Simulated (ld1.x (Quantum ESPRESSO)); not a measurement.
**Transferability test, TM potential for protactinium (Pa)**

Pa (Z = 91), norm-conserving Troullier–Martins (Kleinman–Bylander form), made with ld1.x (Quantum ESPRESSO) 7.5 (revPBE, scalar-relativistic). Core [Xe] 4f14 5d10, reference 5f2 6s2 6p6 6d1 7s2 7p0. Waves: 6s (bound): rc 2.10 bohr; 6p (bound): rc 3.20 bohr; 6d (bound): rc 4.20 bohr; 5f (bound): rc 1.25 bohr. Local part: all-electron potential smoothed inside 3.70 bohr (lloc = -1). Core correction: none.

Occupied shells without a wave of their own: 7s. They enter only through the test configuration that unscreens the potential.

Energies are relative to the spin-unpolarised reference configuration 5f2 6s2 6p6 6d1 7s2 7p0; without spin polarisation the order of configurations can differ from experiment. The frozen-core shift is the all-electron ΔE with the core orbitals held at their reference shape minus the fully relaxed ΔE.

| valence configuration | charge | ΔE all-electron (eV) | error AE − PS (meV) | frozen-core shift (meV) |
| --- | --- | --- | --- | --- |
| 5f2 6s2 6p6 6d1 7s1 7p0 | +1 | 6.513 | +659 | +3.5 |
| 5f2 6s2 6p6 6d1 7s0 7p0 | +2 | 18.206 | +1610 | +8.9 |
| 5f2 6s2 6p6 6d0 7s0 7p0 | +3 | 36.009 | +2086 | +13 |
| 5f2 6s2 6p6 6d1.5 7s1.5 7p0 | 0 | 0.908 | +251 | +1.2 |
| 5f2 6s2 6p6 6d0 7s2 7p1 | 0 | 1.581 | -106 | -0.9 |
| 5f2 6s2 6p6 6d1 7s1 7p1 | 0 | 3.066 | +467 | +1.4 |
| 5f1 6s2 6p6 6d0 7s0 7p0 | +4 | 67.002 | +2789 | +47 |

The 7s level has no wave, so the channel is fitted at the deeper level alone: the likely source of the large errors. A variational frozen-core shift is positive and of second order in the change. This column holds negative values, so the frozen-core run of ld1.x carries numerical noise or an error of first order here, and the column gives no more than the rough size of the effect.

The potential misses its own reference levels by up to 0.5 eV.

Timing: the calculation behind this needed 4.1 s (wall time) on one thread (processor not recorded).
